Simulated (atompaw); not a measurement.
**How hard is this carbon PAW (atompaw) potential?**

atompaw 4.2.0.5 input, output lines left out:

```
C 6
GGA-PBE scalarrelativistic loggrid 1500 logderivrange -3 5 201
2 2 0 0 0 0
2 1 1.5
0 0 0
c
v
v
1
2.25 1.95 1.90 2.25
y
-1
n
y
3.65
n
custom rrkj gramschmidtortho sinc
2 0 troulliermartins
1.25
2.25
2.25
2.25
```

The pseudo-atom Hamiltonian at the reference potential is diagonalised in spherical Bessel functions j_l(qr) that vanish at 20 bohr, with q² up to the cutoff. All-electron valence levels (Ry): 2s -1.4241, 2p -0.7879.

Problem. How do the lowest levels (Ry) of each channel move with the cutoff, and are there ghosts?

Solution.

| cutoff (Ry) | s #1 | s #2 | p #1 | d #1 | f #1 | f #2 | Σ f·Δε (mRy) |
| --- | --- | --- | --- | --- | --- | --- | --- |
| 8 | -1.4226 | -0.1694 | -0.6993 | -0.0186 | 0.0408 | 0.1619 | 136.1 |
| 10 | -1.4235 | -0.1699 | -0.7647 | -0.0187 | 0.0408 | 0.1619 | 36.2 |
| 12 | -1.4235 | -0.1702 | -0.7834 | -0.0187 | 0.0408 | 0.1619 | 7.9 |
| 18 | -1.4238 | -0.1703 | -0.7878 | -0.0187 | 0.0408 | 0.1619 | 0.8 |
| 21 | -1.4239 | -0.1703 | -0.7878 | -0.0187 | 0.0408 | 0.1619 | 0.6 |
| 25 | -1.4240 | -0.1703 | -0.7879 | -0.0187 | 0.0408 | 0.1619 | 0.4 |
| 400 | -1.4241 | -0.1704 | -0.7880 | -0.0187 | 0.0408 | 0.1619 | 0.0 |

Result: no extra level below or beside the all-electron valence levels (s, p, d, f tested); 10 mRy is reached at 12 Ry and 1 mRy at 18 Ry.

Run time: the atompaw run behind this needed 0.45 s of wall time on one thread (processor not recorded).
